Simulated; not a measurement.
`BC[SiH2]S` + `O[SiH2]O` → `O[SiH2]O[SiH2]S` + `BC`  (ligand exchange at the Si–C bond)

Computed with an electronic-structure code on PBE0-D4/def2-TZVP structures; ΔE is electronic, products minus reactants. CCSD(T)/CBS adds triple-zeta CCSD(T) − MP2 to the extrapolated MP2 energy (def2 sets, frozen cores). This one scheme is used for every species. DFT in def2-TZVPP. HSE06 is defined as in plane-wave codes. One conformer a species, not always the lowest.

```json
{"level": "CAM-B3LYP-D4", "ΔE (kJ/mol)": "-110.8"}
{"level": "ωB97X-V", "ΔE (kJ/mol)": "-103.3"}
{"level": "r2SCAN0", "ΔE (kJ/mol)": "-101.9"}
{"level": "HSE06", "ΔE (kJ/mol)": "-91.8"}
{"level": "CAM-B3LYP", "ΔE (kJ/mol)": "-108.0"}
{"level": "CCSD(T)/def2-SVP", "ΔE (kJ/mol)": "-101.7"}
{"level": "MP2/def2-TZVPP", "ΔE (kJ/mol)": "-100.6"}
{"level": "MP2/def2-QZVPP", "ΔE (kJ/mol)": "-101.7"}
```

**Question.** What does CCSD(T)/CBS give? (Best estimate.)

**Answer.** Computed: -101.8 kJ/mol. The listed levels differ from it by -9.0, -1.5, -0.1, 10.0, -6.2, 0.1, 1.2, 0.1 kJ/mol.

Largest T1 diagnostic among the species: 0.012.

Leaving LDA and LC-ωPBE aside and taking each functional with its dispersion term where it has one, the values, not all of them listed here, spread over 26.7 kJ/mol, from BHLYP-D4 to PBE-D4. In def2-TZVPP, CCSD(T) changes the Hartree–Fock value by +20.5 kJ/mol (the triples alone add +2.8 kJ/mol) and MP2 changes it by +20.7 kJ/mol. From BLYP to BHLYP (50 % exact exchange), in def2-TZVPP and without D4, ΔE moves by −12.3 kJ/mol.

CCSD(T)/CBS has its own doubt, a few kJ/mol and more with outer-core shells, so smaller differences from it don't rank the levels.

Wall times of runs on species here (7 to 11 atoms): PBE0-D4/def2-TZVPP single point (4 runs), 0.9 to 4.7 s each; BHLYP-D4/def2-TZVPP single point (4 runs), 1.1 to 5.5 s each; wB97X-V/def2-TZVPP single point (4 runs), 2.7 to 13 s each; PBE0-D4/def2-TZVP vibrational analysis (4 runs), 27 s to 5.7 min each. They ran on 2 to 4 threads of Arm Neoverse V1 or Intel Xeon Platinum 8375C (where recorded). Some hosts were shared, so the times are rough. The program was a development build.
